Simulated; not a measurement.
Species: Rh4+. Configuration: [Kr] 4d5.

Method: Dirac Kohn-Sham, PBEsol, spin-unpolarised, spherical densities, finite nucleus; open shells are shared between the two j in proportion to 2j + 1; Fermi nuclear charge, rms radius 4.4945 fm; computed with a radial shooting solver on a logarithmic mesh with Libxc functionals.

Energy parts (Ry):
part                        energy
total                  -9557.28390
kinetic                 9963.34059
electron-nucleus      -22982.01064
Hartree                 3730.68844
exchange-correlation    -269.30229

Orbitals (lengths in bohr, moments of r in powers of bohr; <r^-3> diverges for s and p1/2; r(max) is where P^2 peaks):
orbital  occ.  eigenvalue (Ry)  <r^-3>   r(max)
1s1/2       2        -1695.351       -  0.02118
2s1/2       2        -249.1956       -   0.1200
2p1/2       2        -231.0640       -  0.09295
2p3/2       4        -220.4450    3019  0.09703
3s1/2       2        -47.78869       -   0.3518
3p1/2       2        -40.69303       -   0.3383
3p3/2       4        -38.86440   527.8   0.3480
3d3/2       4        -26.29291   79.70   0.2895
3d5/2       6        -25.93189   75.42   0.2923
4s1/2       2         -9.91399       -   0.8773
4p1/2       2         -7.71723       -   0.9200
4p3/2       4         -7.41363   87.85   0.9437
4d3/2       2         -4.03342   8.960    1.085
4d5/2       3         -3.99371   8.444    1.094
5s1/2       0         -2.97290       -    2.115
5p1/2       0         -2.40756       -    2.370
5p3/2       0         -2.35574   15.12    2.424

The highest occupied level is 4d5/2 at -54.337 eV. Summed over all electrons, <r^2> = 22.84 bohr^2, which gives a Langevin (diamagnetic) susceptibility term of -18.1 x 10^-6 cm^3/mol.

Timing: the calculation behind this needed 0.12 s on one thread (processor not recorded).
